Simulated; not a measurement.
Q: The mean radii <r> (bohr) of the occupied orbitals of an atom or ion are listed with their occupations. Method: Dirac Kohn-Sham, LDA (Slater exchange, Perdew-Wang correlation), spin-unpolarised, spherical densities, finite nucleus; Fermi nuclear charge, rms radius of each element as measured or else 0.836 A^(1/3) + 0.57 fm; computed with a radial shooting solver on a logarithmic mesh with Libxc functionals.

orbital  occ.      <r>
1s1/2       2  0.01261
2s1/2       2  0.05206
2p1/2       2  0.04178
2p3/2       4  0.05271
3s1/2       2   0.1359
3p1/2       2   0.1271
3p3/2       4   0.1467
3d3/2       4   0.1261
3d5/2       6   0.1318
4s1/2       2   0.2938
4p1/2       2   0.2910
4p3/2       4   0.3290
4d3/2       4   0.3235
4d5/2       6   0.3346
4f5/2       6   0.3189
4f7/2       8   0.3243
5s1/2       2   0.6010
5p1/2       2   0.6204
5p3/2       4   0.7000
5d3/2       4   0.7684
5d5/2       6   0.7954
6s1/2       2    1.286
6p1/2       2    1.407
6p3/2       4    1.617
5f5/2       6    1.078
7s1/2       2    2.854

Name the element and its charge. Open shells, if any, fill j = l - 1/2 first.

A: Z = 97, berkelium, charge +3: Bk3+ in [Rn] 5f6 7s2. The 1s radius gives Z: for a bare nucleus <r> = (2 gamma + 1)/(2Z) with gamma = sqrt(1 - (Z/c)^2), 0.01244 bohr for Z = 97, and screening makes it slightly larger (0.01261 here). The occupations add up to 94, and the charge is Z minus that.

Cost: the run behind this took 0.17 s (wall time) on one thread (processor not recorded).
